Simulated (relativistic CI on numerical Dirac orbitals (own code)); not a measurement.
Computed by Dirac-Coulomb-Breit CI, KLI orbitals optimised for each configuration, model QED, unscaled Slater integrals (own radial code, finite nucleus).

CI space (outside the closed core 1s2): 2s²2p⁶, 2s²2p⁵3s, 2s²2p⁵3p, 2s²2p⁵3d, 2s2p⁶3s, 2s²2p⁵4s, 2s2p⁶3p, 2s²2p⁵4p, 2s²2p⁴3s², 2s²2p⁵4d, 2s²2p⁵4f, 2s2p⁶3d, 2s²2p⁴3s3p, 2s²2p⁵5s, 2s²2p⁴3s3d, 2s²2p⁵5p, 2s²2p⁴3p², 2s²2p⁵5d, 2s²2p⁵5f, 2s²2p⁵5g, 2s²2p⁴3p3d, 2s²2p⁴3d², 2s2p⁵3s², 2s2p⁶4s, 2s2p⁶4p, 2s2p⁵3s3p, 2s2p⁶4d, 2s2p⁶4f, 2s2p⁵3s3d, 2s2p⁵3p², 2s2p⁵3p3d, 2s2p⁶5s, 2s2p⁶5p, 2s2p⁶5d, 2s2p⁶5f, 2s2p⁶5g. Levels of other configurations are missing.

At this charge energies of transitions that change n are usually good to better than 1 %, and those within a shell (Δn = 0) to a few per cent.

Outline of the computed level scheme of Ds CI. Lowest level of each configuration: 2s²2p⁶ ¹S0 at 0.0 eV; 2s²2p⁵3s ³P°2 at 17715.2 eV; 2s²2p⁵3p ³D2 at 17994.1 eV; 2s²2p⁵3d ³P°0 at 21075.2 eV; 2s²2p⁵4s ³P°2 at 26900.9 eV; 2s²2p⁵4p ³D2 at 27012.2 eV; 2s²2p⁵4d ³P°0 at 28261.8 eV; 2s²2p⁵4f ³G4 at 28540.6 eV; 2s2p⁶3s ³S1 at 28558.0 eV.

Some strong electric-dipole decays among the lowest 45 levels: 2s²2p⁵3d ¹P°1 → 2s²2p⁶ ¹S0 (1.5e+16 s⁻¹); 2s²2p⁵4d ¹P°1 → 2s²2p⁶ ¹S0 (4.9e+15 s⁻¹); 2s2p⁶3s ¹S0 → 2s²2p⁵3s ¹P°1 (1.5e+15 s⁻¹); 2s²2p⁵4f ³G4 → 2s²2p⁵3d ³F°3 (1.5e+15 s⁻¹); 2s²2p⁵4f ³G5 → 2s²2p⁵3d ³F°4 (1.5e+15 s⁻¹); 2s²2p⁵3s ¹P°1 → 2s²2p⁶ ¹S0 (1.3e+15 s⁻¹); 2s2p⁶3s ³S1 → 2s²2p⁵3s ³P°2 (1.2e+15 s⁻¹); 2s²2p⁵4f ³F3 → 2s²2p⁵3d ³D°2 (1.2e+15 s⁻¹).

LS names give the leading component of a level, which can be under half, so a name can repeat, a term be missing and a line seem to break the LS rules.

The run behind this took 4.6 s on one thread (processor not recorded).
